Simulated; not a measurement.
Isomers of CH9AlSiSn, relaxed with PBE0-D4/def2-TZVP; electronic energies, one conformer each and not always the lowest. Functionals use def2-TZVPP; CBS adds triple-zeta CCSD(T) − MP2 to the MP2 limit of def2-TZVPP and def2-QZVPP.

Elements past krypton have def2 core potentials. Outer-core shells of Sn are correlated without core-valence functions. Spin–orbit coupling is left out.

Task: Order them by energy at frozen-core CCSD(T)/CBS, lowest first. (Estimate.)
A. `[CH3][AlH][SnH2][SiH3]`
B. `[CH3][AlH][SiH2][SnH3]`
C. `[AlH2][SiH2][CH2][SnH3]`

Result: A (0.0 kcal/mol), B (8.9 kcal/mol), C (17.5 kcal/mol).

Task: How do ωB97M-V, PBE0-D4, PBE-D4, HF/CBS(def2) place them (kcal/mol, against `[CH3][AlH][SnH2][SiH3]`)? (Estimate.)

Result: The calculation gave: 
```json
{"isomer": "`[CH3][AlH][SiH2][SnH3]`", "ωB97M-V": "8.6", "PBE0-D4": "7.5", "PBE-D4": "7.1", "HF/CBS(def2)": "8.9"}
{"isomer": "`[AlH2][SiH2][CH2][SnH3]`", "ωB97M-V": "18.2", "PBE0-D4": "17.9", "PBE-D4": "17.6", "HF/CBS(def2)": "22.6"}
```

Wall-clock times of runs on species here (13 atoms): PBE-D4/def2-TZVPP single point (3 runs), 2.7 to 3.4 s each; CCSD(T)/def2-TZVPP single point (3 runs), 2.7 to 5.9 min each. They ran on 4 threads of various Arm Neoverse and Intel Xeon processors. The hosts were shared with other jobs. The program was a development build.
